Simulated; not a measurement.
Task: All-electron atom: Fm V in [Rn] 5f10 (the NIST ground configuration). Calculated with a radial shooting solver on a logarithmic mesh with Libxc functionals: Dirac Kohn-Sham, PBE, spin-unpolarised, spherical densities, point nucleus; open shells fill j = l - 1/2 first. Some entries of the table are withheld. Estimate them.

| orbital | occ. | eigenvalue (eV) | r(max) (bohr) | <1/r> (bohr^-1) |
|---|---|---|---|---|
| 1s1/2 | 2 | -142615.1 | 0.006885 | 145.0 |
| 2s1/2 | 2 | -27553.64 | 0.04243 | 37.36 |
| 2p1/2 | 2 | -26621.58 | 0.02950 | 37.16 |
| 2p3/2 | 4 | -20765.31 | 0.03955 | 25.12 |
| 3s1/2 | 2 | -7168.782 | 0.1205 | 13.41 |
| 3p1/2 | 2 | -6748.650 | 0.1110 | 13.27 |
| 3p3/2 | 4 | -5369.686 | 0.1307 | 10.07 |
| 3d3/2 | 4 | -4734.215 | 0.09984 | (1) |
| 3d5/2 | 6 | -4469.857 | 0.1049 | (2) |
| 4s1/2 | 2 | -1946.187 | 0.2672 | 5.744 |
| 4p1/2 | 2 | -1753.040 | 0.2626 | 5.619 |
| 4p3/2 | 4 | -1378.651 | 0.2999 | 4.524 |
| 4d3/2 | 4 | -1080.969 | 0.2864 | 4.351 |
| 4d5/2 | 6 | -1014.652 | 0.2967 | 4.147 |
| 4f5/2 | 6 | -622.4407 | (3) | 3.909 |
| 4f7/2 | 8 | -604.0200 | (4) | 3.832 |
| 5s1/2 | 2 | -483.5505 | 0.5436 | 2.605 |
| 5p1/2 | 2 | -404.1920 | 0.5549 | 2.488 |
| 5p3/2 | 4 | -307.0882 | 0.6289 | 2.070 |
| 5d3/2 | 4 | -192.5836 | 0.6652 | 1.853 |
| 5d5/2 | 6 | -178.1741 | 0.6882 | 1.772 |
| 6s1/2 | 2 | -104.7124 | 1.130 | 1.106 |
| 6p1/2 | 2 | -80.2547 | 1.217 | (5) |
| 6p3/2 | 4 | -63.4877 | 1.414 | (6) |
| 5f5/2 | 6 | -52.1363 | 0.8076 | 1.297 |
| 5f7/2 | 4 | -49.9415 | 0.8236 | 1.264 |
| 6d3/2 | 0 | -36.0333 | (7) | 0.6120 |
| 6d5/2 | 0 | -34.5685 | (8) | 0.5860 |
| 7s1/2 | 0 | -34.2008 | 2.548 | (9) |
| 7p1/2 | 0 | -27.8164 | 2.872 | 0.4181 |
| 7p3/2 | 0 | -24.4331 | 3.246 | 0.3724 |

Result: 
(1) 3d3/2 <1/r> (bohr^-1): 9.976
(2) 3d5/2 <1/r> (bohr^-1): 9.396
(3) 4f5/2 r(max) (bohr): 0.2476
(4) 4f7/2 r(max) (bohr): 0.2520
(5) 6p1/2 <1/r> (bohr^-1): 0.9929
(6) 6p3/2 <1/r> (bohr^-1): 0.8228
(7) 6d3/2 r(max) (bohr): 1.783
(8) 6d5/2 r(max) (bohr): 1.859
(9) 7s1/2 <1/r> (bohr^-1): 0.4718

Timing: the calculation behind this took 0.31 s of wall time on one thread (processor not recorded).
